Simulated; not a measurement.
Reactions of CH4BFSe, SMILES `C[Se]BF`.

Gas-phase electronic energies from the program, PBE0-D4/def2-TZVP geometries. CCSD(T)/CBS is the MP2 limit (def2-TZVPP, def2-QZVPP) plus CCSD(T) − MP2 in def2-TZVPP, frozen cores. This one scheme is used for every species. DFT in def2-TZVPP. B3LYP here is the variant with VWN-RPA as its local correlation; programs differ in this. Triplets are unrestricted, without spin–orbit coupling. For As, Ge, Se outer-core shells are correlated without core-valence functions, which leaves a few kJ/mol of doubt a bond. Scalar relativity is left out up to krypton. One conformer a species, not always the lowest.

```
                                               reaction  CCSD(T)/CBS(def2) (kcal/mol)
                    `C[Se]BF` + `CF` → `C[Se]BCF` + H–F                          30.0
`C[Se]BF` + `C[NH][GeH3]` → `C[N]([GeH3])BF` + `C[SeH]`                         -16.7
                `C[Se]BF` + `OCO` → `C[Se]C(O)O` + `BF`                          27.0
         `C[Se]BF` + `[AlH3]` → `C[Se][BH][AlH2]` + H–F                             ?
                       `C[Se]BF` + H₂ → `FB[SeH]` + CH₄                             ?
            `C[Se]BF` + `[AsH3]` → `C[Se][AsH2]` + `BF`                          10.5
                 `C[Se]BF` + `CCO` → `CCOBF` + `C[SeH]`                         -18.7
                    `C[Se]BF` + `CC` → `CC[Se]BF` + CH₄                          -3.7
              `C[Se]BF` → `[CH2]` (triplet) + `FB[SeH]`                         103.5
     `C[Se]BF` + `CN[SiH2]O` → `CN[SiH2]OC` + `FB[SeH]`                             ?
```

Q: Fill in the missing values. (Best estimate.)

A: the program gave: `C[Se]BF` + `[AlH3]` → `C[Se][BH][AlH2]` + H–F: +30.9 kcal/mol; `C[Se]BF` + H₂ → `FB[SeH]` + CH₄: -16.7 kcal/mol; `C[Se]BF` + `CN[SiH2]O` → `CN[SiH2]OC` + `FB[SeH]`: +12.6 kcal/mol.

Largest T1 diagnostic: 0.014, for `C[Se][BH][AlH2]`.

Wall-clock times of runs on species here (2 to 14 atoms): PBE0-D4/def2-TZVPP single point (24 runs), 0.05 to 4 s each on 2 to 4 threads, plus one NVIDIA H100 GPU for one of the runs; PBE0-D4/def2-TZVP vibrational analysis (19 runs), 0.15 s to 2.8 min each on 2 to 4 threads. They ran on various AMD EPYC, Arm Neoverse and Intel Xeon processors (where recorded). Some hosts and some GPUs were shared, so the times are rough. The program was a development build.
